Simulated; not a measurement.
CH₅FO₂Sn, SMILES `[CH3][Sn]([OH])([OH])[F]`. The species carries charge 0 and has multiplicity 1. Sn: def2 effective core potential.

Cartesian coordinates in Å:
```
C -1.6789 0.2457 -0.0568
Sn 0.4058 -0.0373 -0.1297
O 1.3314 1.5870 0.4041
O 1.1283 -1.5287 0.8986
F 0.9974 -0.4677 -1.9095
H -1.8858 1.3142 -0.0250
H -2.1248 -0.1969 -0.9462
H -2.0720 -0.2380 0.8362
H 2.2659 1.4534 0.5827
H 1.6329 -2.1317 0.3456
```

Problem. List the harmonic frequencies (cm⁻¹, unscaled) at PBE0-D4/def2-TZVP. (Best estimate.)

Solution. The program gave: 37, 97, 127, 153, 171, 189, 207, 246, 554, 610, 642, 648, 785, 786, 853, 864, 1232, 1450, 1450, 3081, 3186, 3189, 3882, 3888.

Problem. Is this a minimum?

Solution. Yes, all 24 modes are real.

Problem. Give the ideal-gas thermochemistry at 298.15 K and 1 bar (rigid rotor, harmonic oscillator; point group C1, symmetry number 1).

Solution. Zero-point energy 169.4 kJ/mol; H(298) − E = 195.3 kJ/mol; entropy 394.9 J/(mol·K), of which translation 174.1, rotation 113.6, vibration 107.2; G(298) − E = 77.6 kJ/mol. Modes under 100 cm⁻¹ are hindered rotations or soft bends, so the harmonic entropy is rough.

Problem. And at 400, 500, 600, 800 and 1000 K?

Solution. 
| T (K) | H − E (kJ/mol) | S (J/mol/K) | G − E (kJ/mol) |
| --- | --- | --- | --- |
| 400 | 209.0 | 434.1 | 35.3 |
| 500 | 223.8 | 467.1 | -9.8 |
| 600 | 239.6 | 496.0 | -58.0 |
| 800 | 273.6 | 544.7 | -162.2 |
| 1000 | 309.8 | 585.1 | -275.3 |

Problem. Rotational constants (cm⁻¹)?

Solution. 0.09837, 0.08953, 0.08572.

Wall-clock times of runs on this molecule (10 atoms): PBE0-D4/def2-TZVP relaxation, 33 s; PBE0-D4/def2-TZVP vibrational analysis, 2.8 min. They ran on 4 threads of Arm Neoverse V1. The hosts were shared with other jobs. The program was a development build.
